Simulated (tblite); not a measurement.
Species: C6H13FOSi.
Numbering: `[CH3:1][O:2][Si@@H:3]1[CH2:4][CH2:5][C@@H:6]1[C@@H:7]([CH3:8])[F:9]` (hydrogens: H10, H11, H12 on C1; H13 on Si3; H14, H15 on C4; H16, H17 on C5; H18 on C6; H19 on C7; H20, H21, H22 on C8)

Structure optimised with GFN2-xTB, isolated species.

(1) What internal coordinates does the optimisation give?

Results:

(1) 
```tsv
bond	length (pm)
C1–O2	140.1
O2–Si3	161.4
Si3–C4	189.8
C4–C5	154.1
C5–C6	154.4
C6–C7	152.0
C7–C8	152.1
C7–F9	139.6
Si3–C6	192.6
C1–H10, C1–H11, C1–H12	109.1
Si3–H13	146.4
C4–H14	108.6
C4–H15	108.7
C5–H16	108.9
C5–H17	108.8
C6–H18	109.1
C7–H19	109.7
C8–H20, C8–H21, C8–H22	108.7
```

Bonds in one row agree within 1 pm and their mean is given. A selection of angles:
```tsv
angle	degrees
C1–O2–Si3	129.3
O2–Si3–C4	109.5
O2–Si3–C6	120.0
C4–Si3–C6	76.7
Si3–C4–C5	91.1
C4–C5–C6	100.6
C5–C6–C7	113.2
Si3–C6–C5	90.0
Si3–C6–C7	114.6
C6–C7–C8	113.9
C6–C7–F9	108.5
C8–C7–F9	107.9
```

Torsions: C1–O2–Si3–C4 171° (antiperiplanar); O2–Si3–C4–C5 -126° (anticlinal); Si3–C4–C5–C6 11° (synperiplanar); C4–C5–C6–C7 106° (anticlinal); C5–C6–C7–C8 78° (synclinal); O2–Si3–C6–C5 114° (anticlinal).

Si3 (oxygen-bound silicon) has angles from 76.7° to 120.0°. The 4-membered ring Si3–C4–C5–C6 has internal angles of 76.7° to 100.6°; it is puckered, 0.07 Å rms from its mean plane, widest ring torsion 11°. The C–C distances run from 1.520 Å (C6–C7, drawn single) to 1.544 Å (C5–C6, drawn single), a spread of 0.024 Å. The C–Si distances run from 1.898 Å (Si3–C4, drawn single) to 1.926 Å (Si3–C6, drawn single), a spread of 0.028 Å. Of the pairs four or more bonds apart, F9···H10 is among the closest relative to their van der Waals radii: 2.54 Å, 95 % of the sum of Bondi's values.

Point group: C1 (no symmetry element, even within 0.4 Å). Its GFN2-xTB frequencies are all real (lowest 49 cm⁻¹). One conformer, not necessarily the lowest.

All values are computed, not measured.

Wall time of the runs with 22 atoms in the input: GFN2-xTB harmonic vibrations run, 1.7 s; GFN2-xTB geometry optimisation, 1.8 s. They ran on one thread of Arm Neoverse N1. The times give a sense of scale, and aren't a controlled comparison. The hosts were shared with other jobs.
